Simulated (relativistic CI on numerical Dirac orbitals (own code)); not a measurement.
# Fm⁹⁸⁺: computed level list

These numbers are calculated, not measured: Dirac-Coulomb-Breit CI, orbitals from a KLI potential per configuration, model QED (radiative potential, 1s self-energy scaled to tabulated hydrogen-like ionisation energies), unscaled Slater integrals (own radial code, finite nucleus).

Configurations in the expansion: 1s2, 1s.2s, 1s.2p, 1s.3s, 1s.3p, 1s.3d, 1s.4s, 1s.4p, 1s.4d, 1s.4f, 1s.5s, 1s.5p, 1s.5d, 1s.5f, 1s.5g, 1s.6s, 1s.6p, 1s.6d, 2s2. Levels of other configurations are missing.

```
No.  Configuration  Term  J  E (10³ cm⁻¹)    %  Next component (%)  Landé g  jj configuration (%)
  1            1s2    1S  0             0  100                                       closed (100)
  2          1s.2s    3S  1        942506  100                        1.739           1s 2s (100)
  3          1s.2p   3P°  1        943642   67              33 1P°    1.071        1s 2p1/2 (100)
  4          1s.2p   3P°  0        944962  100                                     1s 2p1/2 (100)
  5          1s.2s    1S  0        945141  100                                        1s 2s (100)
  6          1s.2p   3P°  2        997154  100                        1.342        1s 2p3/2 (100)
  7          1s.2p   1P°  1        997718   67              33 3P°    1.181        1s 2p3/2 (100)
  8          1s.3s    3S  1       1134246  100                        1.770           1s 3s (100)
  9          1s.3p   3P°  1       1134512   67              33 1P°    1.102        1s 3p1/2 (100)
 10          1s.3p   3P°  0       1134843  100                                     1s 3p1/2 (100)
 11          1s.3s    1S  0       1134938  100                                        1s 3s (100)
 12          1s.3p   3P°  2       1150482  100                        1.372        1s 3p3/2 (100)
 13          1s.3d    3D  2       1150535   60               40 1D    0.971        1s 3d3/2 (100)
 14          1s.3d    3D  1       1150621  100                        0.563        1s 3d3/2 (100)
 15          1s.3p   1P°  1       1150663   67              33 3P°    1.230        1s 3p3/2 (100)
 16          1s.3d    3D  3       1154363  100                        1.239        1s 3d5/2 (100)
 17          1s.3d    1D  2       1154414   60               40 3D    1.102        1s 3d5/2 (100)
 18          1s.4s    3S  1       1198730  100                        1.780           1s 4s (100)
 19          1s.4p   3P°  1       1198832   67              33 1P°    1.113        1s 4p1/2 (100)
 20          1s.4p   3P°  0       1198961  100                                     1s 4p1/2 (100)
 21          1s.4s    1S  0       1199005  100                                        1s 4s (100)
 22          1s.4p   3P°  2       1205462  100                        1.383        1s 4p3/2 (100)
 23          1s.4d    3D  2       1205486   60               40 1D    0.982        1s 4d3/2 (100)
 24          1s.4d    3D  1       1205523  100                        0.581        1s 4d3/2 (100)
 25          1s.4p   1P°  1       1205539   67              33 3P°    1.248        1s 4p3/2 (100)
 26          1s.4f   3F°  3       1207118   57              43 1F°    0.964        1s 4f5/2 (100)
 27          1s.4d    3D  3       1207119  100                        1.250        1s 4d5/2 (100)
 28          1s.4f   3F°  2       1207133  100                        0.716        1s 4f5/2 (100)
 29          1s.4d    1D  2       1207142   60               40 3D    1.117        1s 4d5/2 (100)
 30          1s.4f   3F°  4       1207884  100                        1.184        1s 4f7/2 (100)
 31          1s.4f   1F°  3       1207895   57              43 3F°    1.069        1s 4f7/2 (100)
 32          1s.5s    3S  1       1227551  100                        1.785           1s 5s (100)
 33          1s.5p   3P°  1       1227600   67              33 1P°    1.118        1s 5p1/2 (100)
 34          1s.5p   3P°  0       1227663  100                                     1s 5p1/2 (100)
 35          1s.5s    1S  0       1227687  100                                        1s 5s (100)
 36          1s.5p   3P°  2       1230942  100                        1.388        1s 5p3/2 (100)
 37          1s.5d    3D  2       1230955   60               40 1D    0.987        1s 5d3/2 (100)
 38          1s.5d    3D  1       1230973  100                        0.589        1s 5d3/2 (100)
 39          1s.5p   1P°  1       1230982   67              33 3P°    1.256        1s 5p3/2 (100)
 40          1s.5f   3F°  3       1231791   57              43 1F°    0.969        1s 5f5/2 (100)
 41          1s.5d    3D  3       1231792  100                        1.255        1s 5d5/2 (100)
 42          1s.5f   3F°  2       1231799  100                        0.723        1s 5f5/2 (100)
 43          1s.5d    1D  2       1231803   60               40 3D    1.124        1s 5d5/2 (100)
 44          1s.5g    3G  4       1232186   55               45 1G    0.966        1s 5g7/2 (100)
 45          1s.5f   3F°  4       1232186  100                        1.189        1s 5f7/2 (100)
 46          1s.5g    3G  3       1232190  100                        0.790        1s 5g7/2 (100)
 47          1s.5f   1F°  3       1232192   57              43 3F°    1.076        1s 5f7/2 (100)
 48          1s.5g    3G  5       1232417  100                        1.149        1s 5g9/2 (100)
 49          1s.5g    1G  4       1232420   55               45 3G    1.053        1s 5g9/2 (100)
 50          1s.6s    3S  1       1242802  100                        1.788           1s 6s (100)
 51          1s.6p   3P°  1       1242829   67              33 1P°    1.120        1s 6p1/2 (100)
 52          1s.6p   3P°  0       1242865  100                                     1s 6p1/2 (100)
 53          1s.6s    1S  0       1242879  100                                        1s 6s (100)
 54          1s.6p   3P°  2       1244739  100                        1.390        1s 6p3/2 (100)
 55          1s.6d    3D  2       1244746   60               40 1D    0.989        1s 6d3/2 (100)
 56          1s.6d    3D  1       1244757  100                        0.594        1s 6d3/2 (100)
 57          1s.6p   1P°  1       1244762   67              33 3P°    1.261        1s 6p3/2 (100)
 58          1s.6d    3D  3       1245230  100                        1.258        1s 6d5/2 (100)
 59          1s.6d    1D  2       1245237   60               40 3D    1.128        1s 6d5/2 (100)
```

Energies count from the lowest computed level; ° marks odd parity. Filled j subshells are mostly left out of the jj labels.

The mean weight of the leading LS term, summed over parents, in these 59 levels is 85 %, and that of the leading jj configuration (from the same eigenvectors) 100 %, so jj coupling describes them better and the LS labels are nominal.

At this charge energies of transitions that change n are usually good to better than 1 %, and those within a shell (Δn = 0) to a few per cent.

LS names give the leading component of a level, which can be under half, so a name can repeat, a term be missing and a line seem to break the LS rules.

A run of the calculation behind this took 1.9 s (wall time) on one thread (processor not recorded).
